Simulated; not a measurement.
Cost and result up the ladder for As(NMe2)3 (C6H18AsN3) (28 atoms). Charge 0, multiplicity 1. Geometry: r2SCAN-D4/def2-SVP.

Cartesian coordinates in Å:
```
As -0.080 0.938 -0.525
N 0.303 -0.567 -1.543
C 1.128 -0.365 -2.713
C 0.370 -1.901 -0.993
H 2.205 -0.572 -2.530
H 1.040 0.675 -3.066
H 0.805 -1.029 -3.539
H -0.297 -1.980 -0.122
H 0.040 -2.646 -1.744
H 1.397 -2.186 -0.678
N -1.563 0.143 0.325
C -2.095 0.894 1.447
C -2.615 -0.306 -0.569
H -2.730 1.755 1.139
H -1.275 1.280 2.070
H -2.724 0.234 2.072
H -2.180 -0.812 -1.442
H -3.268 -1.025 -0.041
H -3.265 0.520 -0.934
N 0.969 0.910 1.006
C 2.119 1.785 1.019
C 1.082 -0.233 1.883
H 2.278 2.212 2.030
H 1.967 2.626 0.322
H 3.063 1.272 0.731
H 0.168 -0.841 1.823
H 1.953 -0.879 1.638
H 1.205 0.097 2.933
```

The program on 6 threads of Intel Xeon on a shared host. Times are rough, and most runs start from the orbitals of an earlier one. PBE0-D4/def2-TZVP serves as the yardstick here, not as an exact answer. Differences are given only for rows in sets of like size (and for xTB, whose basis is part of the method), since another set adds its own error. Binding counts from free atoms at the same level (As quartet, N quartet, C triplet, H doublet; other spins of the atoms weren't run), without zero-point energy or a counterpoise term.

Correlated methods freeze 18 core orbitals; core or outer-core shells of As are correlated, in sets that lack core-valence functions. The rows differ in basis, and correlated rows in double-zeta sets carry the largest basis error.

Correlated methods converge slowly with the basis, most of all in double-zeta sets.

| level | functions | wall time | binding energy per atom (eV) | difference from PBE0-D4/def2-TZVP (eV) |
| --- | --- | --- | --- | --- |
| HF/STO-3G | 81 | 1.5 s | 3.34 | – |
| PBE-D4/def2-SVP | 248 | 6 s | 3.97 | – |
| PBE0-D4/def2-SVP | 248 | 11 s | 3.90 | – |
| PBE-D4/def2-TZVP | 435 | 13 s | 3.94 | 0.07 |
| MP2/def2-SVP | 248 | 14 s | 3.66 | – |
| revPBE-D4/def2-TZVP (with forces) | 435 | 18 s | 3.85 | -0.01 |
| r2SCAN-D4/def2-TZVP | 435 | 22 s | 3.83 | -0.03 |
| PBE0-D4/def2-TZVP | 435 | 30 s | 3.86 | 0.00 |
